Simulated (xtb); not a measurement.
C2H4FNOSi, SMILES C[Si@H](OC#N)F. All values are semi-empirical tight-binding results from xtb (GFN2-xTB unless named), good for trends rather than for accurate numbers. The structure is a stationary point at GFN2-xTB. The structure was generated by enumeration; whether it is a known compound was not checked. Other conformers were not sampled.

| Quantity | Value |
|---|---|
| orbital gap | 6.17 eV |
| dipole moment | 5.20 D |
| zero-point energy | 38.1 kcal/mol |
| G − E(el) at 298.15 K (modified RRHO) | 17.5 kcal/mol |
| static polarisability (D4 model) | 63.9 bohr³ |
| solvation energy, GFN2-xTB/ALPB(water) | -6.1 kcal/mol |
| solvation energy, GFN2-xTB/ALPB(ether) | -5.6 kcal/mol |
